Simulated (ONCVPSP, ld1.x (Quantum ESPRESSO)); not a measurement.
**Hardness and transferability of assorted potentials**

Generated with ld1.x 7.5 (TM, RRKJ, ultrasoft, PAW), atompaw 4.2 or ONCVPSP 4.0.1. The cutoff is in Ry: for ld1.x and atompaw files where the sum of valence levels is converged to 10 mRy in a Bessel basis, for ONCV files where the hardest occupied wave has 1 mHa per electron of residual kinetic energy. The error is the largest all-electron minus pseudo excitation energy over each file’s own four to seven test configurations (ionisations up to +4, promotions, holes and added fractions of an electron), all of which were solved. The labels leave out finer settings (local radius, basis sizes, second energies), which also bear on the numbers. Spin-polarised tests are not counted. The rows are a selection from randomly drawn settings: files with unsolved tests, undetermined cutoffs or missed reference levels are left out.

A true bound ghost makes a file unfit for plane-wave use even where its test errors are small: the radial tests pick states by their node count and pass the ghost by.

```csv
element,potential,cutoff (Ry),largest error (meV),bound ghosts
O,"ONCV, PBE, scalar-relativistic, rc 0.85/1.30/1.25 (spd), local smoothed, core correction yes, reference 2s2 2p4, qcut 7.7/9.4/7.2, projectors 2/2/1",140,+618,none
Ar,"ONCV, PBE, non-relativistic, rc 1.15/1.35/1.35 (spd), local smoothed, core correction yes, reference 3s2 3p6, qcut 6.1/7/7.6, projectors 3/2/2",36,+56,s
Fe,"ONCV, PBE, scalar-relativistic, rc 2.50/2.75/1.60 (spd), local smoothed, core correction yes, reference 3d6 4s2, qcut 2.4/2.6/10.2, projectors 2/1/2",80,-416,s
Ni,"ONCV, PBE, fully relativistic, rc 1.10/1.10/1.35 (spd), local smoothed, core correction yes, reference 3s2 3p6 3d8 4s2, qcut 13.6/12.2/13.5, projectors 2/2/2",131,+9.9,none
Cd,"RRKJ, PBEsol, scalar-relativistic, rc 2.25/2.20/1.60 (spd), local smoothed, core correction no, reference 4d10 5s1.75 5p0.25",60,-171,none
Sb,"ONCV, PBE, fully relativistic, rc 1.90/2.40/1.20 (spd), local smoothed, core correction yes, reference 4d10 5s2 5p2, qcut 3.6/3.1/14.4, projectors 2/3/2",107,-7.8,s
Fr,"ONCV, PBE, scalar-relativistic, rc 3.20/2.35/3.45 (spd), local smoothed, core correction no, reference 6s2 6p6 7s1, qcut 3.6/3.5/2.5, projectors 2/2/3",11,-17,none
```

(1) Fill in the row for I: TM, PBE, scalar-relativistic, rc 1.45/2.15/1.50 (spd), local smoothed, core correction yes, reference 4d10 5s2 5p5.

Answers

(1) cutoff 100 Ry, largest error +128 meV, bound ghosts: none.

Cost: 8 timed runs behind this needed 2.5 to 8.1 s of wall time each (median 4.8 s), on one thread (processor not recorded).
